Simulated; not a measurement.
Reactions of C$_{3}$H$_{6}$AlI (`C=C(I)[CH2][AlH2]`).

Isolated molecules relaxed with PBE0-D4/def2-TZVP; ΔE leaves out vibrations. CCSD(T)/CBS is the MP2 limit (def2-TZVPP, def2-QZVPP) plus CCSD(T) − MP2 in def2-TZVPP, frozen cores. This one scheme is used for every species. Functionals use def2-TZVPP. def2 core potentials past Kr. For I outer-core shells are correlated without core-valence functions, which leaves a few kJ/mol of doubt a bond. One conformer a species, not always the lowest. Close contacts that the SMILES don't draw, and that count in the energies: Al···I 2.94 Å in `C=C(I)[CH2][AlH2]`; Al···F 2.00 Å in `FC[S][AlH2]`.

```csv
reaction,ωB97M-V (kJ/mol)
`C=C(I)[CH2][AlH2]` + `OC[SiH2][SiH3]` → `[AlH2][O]C[SiH2][SiH3]` + `C=C(C)I`,-128
`C=C(I)[CH2][AlH2]` + H₂ → `C=CI` + `[CH3][AlH2]`,-32
`C=C(I)[CH2][AlH2]` + `FCS` → `FC[S][AlH2]` + `C=C(C)I`,-110
`C=C(I)[CH2][AlH2]` + `OC[SiH](F)F` → `F[SiH](F)C[O][AlH2]` + `C=C(C)I`,-129
`C=C(I)[CH2][AlH2]` + `C=CCO` → `C=CC[O][AlH2]` + `C=C(C)I`,-124
`C=C(I)[CH2][AlH2]` + `N=CO` → `N=C[O][AlH2]` + `C=C(C)I`,-106
```

Task: Give the CCSD(T)/CBS values in the same order. (Best estimate.)

Result: the program gave: -127, -27, -111, -128, -123, -108 kJ/mol.

Largest T1 diagnostic: 0.015, for `N=C[O][AlH2]`.

Wall times of runs on species here (2 to 14 atoms): PBE0-D4/def2-TZVPP single point (15 runs), 0.05 to 4.9 s each on 2 to 4 threads; CCSD(T)/def2-QZVPP single point (3 runs), 0.15 s to 9.2 min each on 2 threads. They ran on various AMD EPYC and Arm Neoverse processors (where recorded). Some hosts were shared, and the program was a development build.
